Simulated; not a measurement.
Kinetic energies: the exact non-interacting value of the Kohn-Sham orbitals and orbital-free approximations, as 100 (|E| - |E exact|)/|E exact|, negative where the magnitude is too small. Species: O4+ [He] 2s2; Pd [Kr] 4d10; Rb4+ [Ar] 3d10 4s2 4p3; Ar [Ar]; Tb4+ [Xe] 4f7. Method: non-relativistic Kohn-Sham, r2SCAN, spin-polarised, spherical densities, point nucleus; meta-GGA in the generalised Kohn-Sham scheme; computed with a radial shooting solver on a logarithmic mesh with Libxc functionals. Every spin shell is full or empty, so the densities are truly spherical. Functionals are evaluated on that one density, not self-consistently.

| functional | O4+ | Pd | Rb4+ | Ar | Tb4+ |
|---|---|---|---|---|---|
| exact (hartree) | 68.2432 | 4938.13 | 2934.14 | 526.921 | 11223.9 |
| Thomas-Fermi | -10.59 | -5.41 | -5.82 | -7.02 | -4.96 |
| von Weizsacker | -10.53 | -57.27 | -53.93 | -41.53 | -61.87 |
| TF + vW | +78.88 | +37.31 | +40.26 | +51.45 | +33.17 |
| TF + vW/9 | -0.65 | -0.67 | -0.70 | -0.52 | -0.72 |
| LC94 | -0.63 | +0.08 | +0.06 | +0.19 | 0.00 |
| APBEK | -0.60 | +0.14 | +0.13 | +0.31 | +0.04 |
| revAPBEK | +0.17 | +0.33 | +0.35 | +0.65 | +0.19 |
| Perdew 92 | -0.63 | -0.66 | -0.69 | -0.51 | -0.71 |
| Pearson | -4.74 | -0.93 | -1.04 | -1.40 | -0.91 |
| PG1 | +43.62 | +15.61 | +17.13 | +23.54 | +13.52 |
| DePristo-Kress | -1.95 | -0.07 | -0.06 | +0.11 | -0.19 |

Timing: 5 timed runs behind this took 0.08 to 0.3 s of wall time each (median 0.19 s), on one thread of Intel Xeon Platinum 8488C. The hosts were shared, so the times are rough.
